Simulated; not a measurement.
All-electron atom: neutral cobalt in [Ar] 3d7 4s2 (the NIST ground configuration). Calculated with a radial shooting solver on a logarithmic mesh with Libxc functionals: scalar-relativistic Kohn-Sham, exchange-only PBE, spin-polarised, spherical densities, finite nucleus; open shells are filled with parallel spins first; Fermi nuclear charge, rms radius 3.7875 fm.

Normalised radial functions P(r) = r R(r), r in bohr:

r         3p down  4p down
0.005193   0.0061   0.0008
0.008064   0.0137   0.0018
0.01252    0.0305   0.0040
0.01944    0.0661   0.0087
0.03019    0.1364   0.0179
0.04687    0.2603   0.0341
0.07277    0.4391   0.0574
0.1121     0.6008   0.0781
0.1741     0.5589   0.0711
0.2703     0.0805   0.0058
0.4196    -0.7192  -0.0977
0.6516    -1.1876  -0.1344
1.012     -0.9008  -0.0196
1.571     -0.3499   0.1885
2.439     -0.0624   0.3691
3.787     -0.0038   0.4327
5.88      0.0000   0.3622
9.058     0.0000   0.1969
14.06     0.0000   0.0564

3p down: eigenvalue -62.523 eV, 1 radial node at r = 0.284 bohr, <r> = 0.819 bohr, 90 % of the charge inside 1.27 bohr. 4p down (empty): eigenvalue -0.832 eV, 2 radial nodes at r = 0.277, 1.06 bohr, <r> = 5.23 bohr, 90 % of the charge inside 8.57 bohr.

Run time: the calculation behind this needed 0.21 s (wall time) on one thread (processor not recorded).
